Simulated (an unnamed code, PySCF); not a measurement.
Energy difference 2 R1 → P1 + P2, each structure at its B3LYP-D3(BJ)/def2-TZVP stationary point, reached from a drawn start (curvature not checked).
P1, Br3Ti (SMILES [Br][Ti]([Br])[Br]) (charge 0, multiplicity 2, Z-matrix in Å and degrees):
```
Ti
Br 1 2.3538
Br 1 2.3539 2 119.95
Br 1 2.3540 2 119.99 3 -179.94
```
R1, Br2Ti (SMILES [Br][Ti][Br]) (charge 0, multiplicity 3):
```json
[
 {"atom": "Ti", "x (Å)": "0.0000", "y (Å)": "0.0000", "z (Å)": "-0.0002"},
 {"atom": "Br", "x (Å)": "2.4030", "y (Å)": "-0.0043", "z (Å)": "0.0109"},
 {"atom": "Br", "x (Å)": "-2.4030", "y (Å)": "0.0043", "z (Å)": "-0.0107"}
]
```
P2, BrTi (SMILES [Ti][Br]) (charge 0, multiplicity 4):
```json
[
 {"atom": "Ti", "x (Å)": "-0.0095", "y (Å)": "-0.0191", "z (Å)": "-1.2118"},
 {"atom": "Br", "x (Å)": "0.0095", "y (Å)": "0.0191", "z (Å)": "1.2118"}
]
```

P less R. No zero-point or thermal terms; open shells are unrestricted; no spin–orbit coupling. The spin states of the d-block species are the ones drawn and need not be the lowest.

Programs: unnamed code; PySCF for the D3/D4 terms. No computed number here is a measurement.

Q: One of these levels gives 31.43 kcal/mol for the reaction energy. Which one is it?
A) revPBE-D4/def2-TZVPP
B) B3LYP/def2-TZVPP
C) HF/def2-TZVPP
D) PBE-D4/def2-TZVPP

A: C, HF/def2-TZVPP. The others give 4.21 (PBE-D4/def2-TZVPP), 3.68 (revPBE-D4/def2-TZVPP), 14.33 (B3LYP/def2-TZVPP)
